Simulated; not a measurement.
The numbers below are computed, except where a source is named.
Question: Coulomb parameter of the 6d shell of the hassium ion Hs3+ in the model configuration [Rn] 5f14 6d4 7s1, as a second difference U = [E(n + 0.5) + E(n - 0.5) - 2 E(n)] / (0.5)^2 with all orbitals relaxed. "Bare": the charge of the atom changes with n. "Screened": the 7s shell takes up the change at fixed total charge, which measures U(6d,6d) + U(7s,7s) - 2 U(6d,7s). Code: a radial shooting solver on a logarithmic mesh with Libxc functionals. Model: Dirac Kohn-Sham, PBEsol, spin-unpolarised, spherical densities, point nucleus; open shells are shared between the two j in proportion to 2j + 1. Estimate both.

Answer: U(bare) = 11.403 eV, U(screened by 7s) = 0.461 eV.

Cost: 5 timed runs behind this took 0.32 to 0.33 s of wall time each (median 0.32 s), on one thread (processor not recorded).
